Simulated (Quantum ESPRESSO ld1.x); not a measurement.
The run below uses ld1.x (Quantum ESPRESSO 7.5).

```
 &input
    zed=93.0,
    iswitch=1,
    rel=1,
    dft='RXC-VWN',
    config='[Xe] 4f14 5d1',
    verbosity='high',
    prefix='ld1',
    max_out_wfc=37,
    file_charge='ld1.rho',
 /
```

Command: `OMP_NUM_THREADS=1 ld1.x < ld1.in > ld1.out`

It prints:

```
     Program LD1 v.7.5 starts

     --------------------------- All-electron run ----------------------------

     scalar relativistic calculation

     atomic number is 93.00
     dft =RXC-VWN   lsd =0 sic =0 latt =0  beta=0.20 tr2=1.0E-14
     Exchange-correlation= RXC-VWN
                           (   3   2   0   0   0   0   0)
     mesh =2143 r(mesh) =  99.82319 a.u. xmin = -8.00 dx = 0.00800
     1 Ry =  13.60569312 eV, c = 137.03599908

     n l     nl                  e(Ry)          e(Ha)          e(eV)
     1 0     1S 1( 2.00)   -8739.888260122   -4369.944130061-118912.2375965
     2 0     2S 1( 2.00)   -1677.577313917    -838.788656959 -22824.6021233
     2 1     2P 1( 6.00)   -1397.594945285    -698.797472642 -19015.2479358
     3 0     3S 1( 2.00)    -457.168103111    -228.584051556  -6220.0889166
     3 1     3P 1( 6.00)    -379.548438228    -189.774219114  -5164.0195758
     4 0     4S 1( 2.00)    -148.000342792     -74.000171396  -2013.6472461
     4 1     4P 1( 6.00)    -122.476500256     -61.238250128  -1666.3776773
     3 2     3D 1(10.00)    -313.568943283    -156.784471642  -4266.3228152
     5 0     5S 1( 2.00)     -62.747674234     -31.373837117   -853.7255998
     5 1     5P 1( 6.00)     -53.958431298     -26.979215649   -734.1418576
     4 2     4D 1(10.00)     -97.272754841     -48.636377420  -1323.4632516
     4 3     4F 1(14.00)     -70.661981904     -35.330990952   -961.4052412
     5 2     5D 1( 1.00)     -44.554264007     -22.277132004   -606.1916434

     final scf error:  5.8E-15 reached in  30 iterations

     Etot =  -56935.184102 Ry,  -28467.592051 Ha, -774642.642792 eV

     Ekin =   67148.419165 Ry,   33574.209582 Ha,  913600.784851 eV
     Encl = -141422.045395 Ry,  -70711.022698 Ha,-1924144.950477 eV
     Eh   =   18094.223270 Ry,    9047.111635 Ha,  246184.449105 eV
     Exc  =    -755.781141 Ry,    -377.890570 Ha,  -10282.926271 eV

     normalization and overlap integrals

     s(1S/1S) =  1.000000  <r> =   0.0135  <r2> =    0.0003  r(max) =   0.0080
     s(1S/2S) = -0.055329
     s(1S/3S) = -0.024204
     s(1S/4S) = -0.012376
     s(1S/5S) = -0.006620
     s(2S/2S) =  1.000000  <r> =   0.0566  <r2> =    0.0038  r(max) =   0.0476
     s(2S/3S) = -0.015979
     s(2S/4S) = -0.007763
     s(2S/5S) = -0.004101
     s(2P/2P) =  1.000000  <r> =   0.0529  <r2> =    0.0034  r(max) =   0.0409
     s(2P/3P) = -0.011998
     s(2P/4P) = -0.005569
     s(2P/5P) = -0.002914
     s(3S/3S) =  1.000000  <r> =   0.1459  <r2> =    0.0244  r(max) =   0.1347
     s(3S/4S) = -0.005782
     s(3S/5S) = -0.002929
     s(3P/3P) =  1.000000  <r> =   0.1503  <r2> =    0.0262  r(max) =   0.1380
     s(3P/4P) = -0.004745
     s(3P/5P) = -0.002380
     s(4S/4S) =  1.000000  <r> =   0.3143  <r2> =    0.1114  r(max) =   0.2998
     s(4S/5S) = -0.002156
     s(4P/4P) =  1.000000  <r> =   0.3383  <r2> =    0.1298  r(max) =   0.3196
     s(4P/5P) = -0.001794
     s(3D/3D) =  1.000000  <r> =   0.1365  <r2> =    0.0218  r(max) =   0.1130
     s(3D/4D) = -0.003505
     s(3D/5D) = -0.001679
     s(5S/5S) =  1.000000  <r> =   0.6231  <r2> =    0.4323  r(max) =   0.6062
     s(5P/5P) =  1.000000  <r> =   0.6817  <r2> =    0.5186  r(max) =   0.6619
     s(4D/4D) =  1.000000  <r> =   0.3490  <r2> =    0.1399  r(max) =   0.3222
     s(4D/5D) = -0.001416
     s(4F/4F) =  1.000000  <r> =   0.3404  <r2> =    0.1347  r(max) =   0.2768
     s(5D/5D) =  1.000000  <r> =   0.7441  <r2> =    0.6215  r(max) =   0.7228

     ------------------------ End of All-electron run ------------------------
```

Run on one thread of a shared host, so times are rough (Intel(R) Xeon(R) Processor @ 2.60GHz): 0.55 s of CPU time, 1.5 s wall, 30 iterations on 2143 mesh points.
